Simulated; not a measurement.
# Nudged elastic band run: CH₄AlNSSi

input.yaml

```yaml
crystal:
  periodic: [false, false, false]
  atoms:
    - { symbol: C, position_ang: [0.080913, 1.457935, -0.947026] }
    - { symbol: "N", position_ang: [1.216799, 0.914566, -0.875494] }
    - { symbol: Al, position_ang: [1.431291, -0.637807, 0.056011] }
    - { symbol: Si, position_ang: [-0.902061, -0.902473, 0.786918] }
    - { symbol: S, position_ang: [-1.534891, 0.93576, -0.227318] }
    - { symbol: H, position_ang: [-0.104806, 2.399475, -1.499673] }
    - { symbol: H, position_ang: [2.810412, -1.387822, 0.198938] }
    - { symbol: H, position_ang: [-1.696715, -2.046182, 0.248037] }
    - { symbol: H, position_ang: [-1.21244, -0.779552, 2.242506] }
basis:
  gaussian: { orbitals: def2-SVP }
hamiltonian:
  xc: b3lyp
neb:
  order_check: false
  images: 9
  f_tol: 0.03
  max_iterations: 60
  final_atoms:
    - { symbol: C, position_ang: [-0.46903312, 1.67769945, -0.95598859] }
    - { symbol: "N", position_ang: [0.75181671, 1.1224985, -0.89279181] }
    - { symbol: Al, position_ang: [1.22624677, -0.44882508, -0.01474436] }
    - { symbol: Si, position_ang: [-0.98565395, -0.94735284, 0.83524622] }
    - { symbol: S, position_ang: [-1.79756028, 0.88319298, -0.13784039] }
    - { symbol: H, position_ang: [1.43406365, 1.68176915, -1.40822576] }
    - { symbol: H, position_ang: [2.72823571, -0.93462508, -0.07251064] }
    - { symbol: H, position_ang: [-1.64230338, -2.18126267, 0.3129743] }
    - { symbol: H, position_ang: [-1.15731012, -0.89919441, 2.31678003] }
  initial_path:
    images:
      - { positions_ang: [[0.080913, 1.457935, -0.947026], [1.216799, 0.914566, -0.875494], [1.431291, -0.637807, 0.056011], [-0.902061, -0.902473, 0.786918], [-1.534891, 0.93576, -0.227318], [-0.104806, 2.399475, -1.499673], [2.810412, -1.387822, 0.198938], [-1.696715, -2.046182, 0.248037], [-1.21244, -0.779552, 2.242506]] }
      - { positions_ang: [[0.01810998, 1.47319352, -0.92151195], [1.15472794, 0.94990957, -0.85860212], [1.36460488, -0.64895799, -0.01063698], [-0.88813711, -0.90450264, 0.76850936], [-1.58257396, 0.85692163, -0.3053839], [0.06685152, 2.39286204, -1.41895482], [2.75734819, -1.3703685, 0.20704607], [-1.65170313, -2.08447392, 0.30144679], [-1.15072632, -0.71068371, 2.22098656]] }
      - { positions_ang: [[-0.04469304, 1.48845204, -0.8959979], [1.09265689, 0.98525314, -0.84171024], [1.29791876, -0.66010898, -0.07728496], [-0.87421321, -0.90653227, 0.75010071], [-1.63025693, 0.77808326, -0.38344981], [0.23850905, 2.38624909, -1.33823665], [2.70428438, -1.35291501, 0.21515414], [-1.60669125, -2.12276585, 0.35485657], [-1.08901265, -0.64181541, 2.19946712]] }
      - { positions_ang: [[-0.10749606, 1.50371056, -0.87048385], [1.03058583, 1.02059671, -0.82481836], [1.23123265, -0.67125997, -0.14393294], [-0.86028932, -0.90856191, 0.73169207], [-1.67793989, 0.69924489, -0.46151571], [0.41016657, 2.37963613, -1.25751847], [2.65122057, -1.33546151, 0.22326221], [-1.56167938, -2.16105777, 0.40826636], [-1.02729897, -0.57294712, 2.17794769]] }
      - { positions_ang: [[-0.17029908, 1.51896908, -0.84496981], [0.96851478, 1.05594028, -0.80792648], [1.16454653, -0.68241096, -0.21058092], [-0.84636542, -0.91059155, 0.71328343], [-1.72562285, 0.62040652, -0.53958161], [0.5818241, 2.37302317, -1.17680029], [2.59815676, -1.31800801, 0.23137028], [-1.51666751, -2.1993497, 0.46167615], [-0.96558529, -0.50407883, 2.15642825]] }
      - { positions_ang: [[-0.2331021, 1.5342276, -0.81945576], [0.90644372, 1.09128385, -0.7910346], [1.09786041, -0.69356195, -0.2772289], [-0.83244153, -0.91262118, 0.69487478], [-1.77330582, 0.54156815, -0.61764751], [0.75348162, 2.36641021, -1.09608211], [2.54509294, -1.30055452, 0.23947836], [-1.47165563, -2.23764162, 0.51508593], [-0.90387162, -0.43521053, 2.13490881]] }
      - { positions_ang: [[-0.2802883, 1.56292197, -0.84676232], [0.87551832, 1.09752678, -0.81138604], [1.12353768, -0.64461458, -0.22473199], [-0.86308401, -0.91956751, 0.72294907], [-1.77815671, 0.60989311, -0.52168609], [0.88959803, 2.229482, -1.15851084], [2.5817215, -1.22736863, 0.17708056], [-1.50578518, -2.22636583, 0.47466361], [-0.95455932, -0.52800731, 2.17128305]] }
      - { positions_ang: [[-0.32747451, 1.59161634, -0.87406889], [0.84459292, 1.10376971, -0.83173748], [1.14921495, -0.5956672, -0.17223508], [-0.8937265, -0.92651385, 0.75102336], [-1.7830076, 0.67821808, -0.42572466], [1.02571443, 2.09255379, -1.22093957], [2.61835005, -1.15418274, 0.11468276], [-1.53991473, -2.21509004, 0.43424128], [-1.00524702, -0.62080408, 2.2076573]] }
      - { positions_ang: [[-0.37466071, 1.62031071, -0.90137546], [0.81366751, 1.11001264, -0.85208893], [1.17489223, -0.54671983, -0.11973817], [-0.92436898, -0.93346018, 0.77909765], [-1.78785849, 0.74654305, -0.32976324], [1.16183084, 1.95562558, -1.2833683], [2.65497861, -1.08099685, 0.05228496], [-1.57404428, -2.20381425, 0.39381896], [-1.05593472, -0.71360086, 2.24403154]] }
      - { positions_ang: [[-0.42184691, 1.64900508, -0.92868203], [0.78274211, 1.11625557, -0.87244037], [1.2005695, -0.49777245, -0.06724126], [-0.95501147, -0.94040651, 0.80717193], [-1.79270939, 0.81486801, -0.23380182], [1.29794725, 1.81869737, -1.34579703], [2.69160716, -1.00781096, -0.01011284], [-1.60817383, -2.19253846, 0.35339663], [-1.10662242, -0.80639763, 2.28040579]] }
      - { positions_ang: [[-0.46903312, 1.67769945, -0.95598859], [0.75181671, 1.1224985, -0.89279181], [1.22624677, -0.44882508, -0.01474436], [-0.98565395, -0.94735284, 0.83524622], [-1.79756028, 0.88319298, -0.13784039], [1.43406365, 1.68176915, -1.40822576], [2.72823571, -0.93462508, -0.07251064], [-1.64230338, -2.18126267, 0.3129743], [-1.15731012, -0.89919441, 2.31678003]] }
```

Run as:

```bash
$ dft run input.yaml --threads 2 --pin off --max-ram 3072MiB --backend cpu --events-out ev --progress --plain --runs-dir out
```

Output, in part (warnings, iteration lines, the closing report on the highest movable image, with atoms numbered from 0):

```
NEB end point (image 0): max|allowed force component| = 6.799e-3 eV/Å (the criterion of neb.relax_end_points is 1.000e-2)
NEB end point (image 10): max|allowed force component| = 1.045e-2 eV/Å (the criterion of neb.relax_end_points is 1.000e-2)
NEB iter   1: max|band force component| = 5.853e0 eV/Å  barrier→ = 4.3839 eV  barrier← = 3.2283 eV  Δτ_max = 0.2000 Å  (317 SCF iters)
NEB iter   2: max|band force component| = 2.086e0 eV/Å  barrier→ = 3.2508 eV  barrier← = 2.0953 eV  Δτ_max = 0.1912 Å  (290 SCF iters)
NEB iter   3: max|band force component| = 2.068e0 eV/Å  barrier→ = 2.9413 eV  barrier← = 1.7857 eV  Δτ_max = 0.1018 Å  (289 SCF iters)
NEB iter   4: max|band force component| = 1.058e0 eV/Å  barrier→ = 2.9508 eV  barrier← = 1.7952 eV  Δτ_max = 0.1542 Å  (289 SCF iters)
NEB iter   5: max|band force component| = 9.659e-1 eV/Å  barrier→ = 3.1203 eV  barrier← = 1.9648 eV  Δτ_max = 0.0698 Å  (288 SCF iters)
NEB iter   6: max|band force component| = 9.910e-1 eV/Å  barrier→ = 3.0692 eV  barrier← = 1.9136 eV  CI = image 5  Δτ_max = 0.1775 Å  (291 SCF iters)
NEB iter   7: max|band force component| = 1.357e0 eV/Å  barrier→ = 3.0886 eV  barrier← = 1.9331 eV  CI = image 5  Δτ_max = 0.0794 Å  (285 SCF iters)
NEB iter   8: max|band force component| = 7.594e-1 eV/Å  barrier→ = 3.0702 eV  barrier← = 1.9146 eV  CI = image 5  Δτ_max = 0.0836 Å  (288 SCF iters)
NEB iter   9: max|band force component| = 3.597e-1 eV/Å  barrier→ = 3.0591 eV  barrier← = 1.9035 eV  CI = image 5  Δτ_max = 0.0265 Å  (288 SCF iters)
NEB iter  10: max|band force component| = 1.571e-1 eV/Å  barrier→ = 3.0564 eV  barrier← = 1.9009 eV  CI = image 5  Δτ_max = 0.0134 Å  (294 SCF iters)
NEB iter  11: max|band force component| = 1.320e-1 eV/Å  barrier→ = 3.0561 eV  barrier← = 1.9005 eV  CI = image 5  Δτ_max = 0.0117 Å  (251 SCF iters)
NEB iter  12: max|band force component| = 4.675e-2 eV/Å  barrier→ = 3.0558 eV  barrier← = 1.9003 eV  CI = image 5  Δτ_max = 0.0179 Å  (248 SCF iters)
NEB iter  13: max|band force component| = 5.012e-2 eV/Å  barrier→ = 3.0555 eV  barrier← = 1.8999 eV  CI = image 5  Δτ_max = 0.0089 Å  (274 SCF iters)
NEB iter  14: max|band force component| = 3.537e-2 eV/Å  barrier→ = 3.0554 eV  barrier← = 1.8998 eV  CI = image 5  Δτ_max = 0.0089 Å  (240 SCF iters)
NEB iter  15: max|band force component| = 2.265e-2 eV/Å  barrier→ = 3.0553 eV  barrier← = 1.8997 eV  CI = image 5  Δτ_max = 0.0000 Å  (496 SCF iters)
Total energy: -27891.04460969 eV, -1024.9769841770 hartree
Atom 0 at    -0.269618     1.545562    -0.950418 Å, force     0.008531     0.002096    -0.000412 eV/Å
Atom 1 at     0.948778     1.018672    -0.872904 Å, force    -0.001406     0.008298     0.001137 eV/Å
Atom 2 at     1.364740    -0.529255     0.048889 Å, force    -0.001806    -0.004278     0.001652 eV/Å
Atom 3 at    -0.942518    -0.920980     0.793736 Å, force    -0.001938     0.006504    -0.001423 eV/Å
Atom 4 at    -1.755510     0.870936    -0.194576 Å, force    -0.003926    -0.007216     0.004149 eV/Å
Atom 5 at     0.737686     2.075943    -1.500868 Å, force    -0.001416    -0.002912    -0.003509 eV/Å
Atom 6 at     2.817037    -1.137298     0.141517 Å, force     0.001820    -0.000796    -0.000480 eV/Å
Atom 7 at    -1.619164    -2.136300     0.256249 Å, force    -0.000098    -0.001024    -0.000641 eV/Å
Atom 8 at    -1.192930    -0.833380     2.261275 Å, force     0.000240    -0.000672    -0.000473 eV/Å
Dipole moment:     0.443212    -0.374753     0.150370 e Å
```

It converged. A vibrational analysis at the climbing image gives one clearly imaginary mode, 1938i cm⁻¹: a first-order saddle point. The orbitals stay closed-shell, which can raise the energy where a bond breaks towards radicals; this wasn't checked here.

Final band (atoms are numbered from 1 in the order of the input):

```
image  path coordinate (Å)  energy (kJ/mol)  C1–H6 (Å)  N2–H6 (Å)
    0                 0.00              0.0       1.11       2.08
    1                 0.24             10.0       1.11       2.02
    2                 0.48             50.3       1.10       1.88
    3                 0.72            129.9       1.10       1.70
    4                 0.96            235.3       1.15       1.48
    5                 1.20            294.8       1.26       1.25
    6                 1.42            252.1       1.44       1.09
    7                 1.63            183.6       1.63       1.03
    8                 1.84            136.1       1.80       1.02
    9                 2.05            115.7       1.91       1.02
   10                 2.26            111.5       1.96       1.02
```

The run took 3.5 min on 2 threads of Intel(R) Xeon(R) 6975P-C (Granite Rapids), on a shared host, peak memory 0.26 GiB.
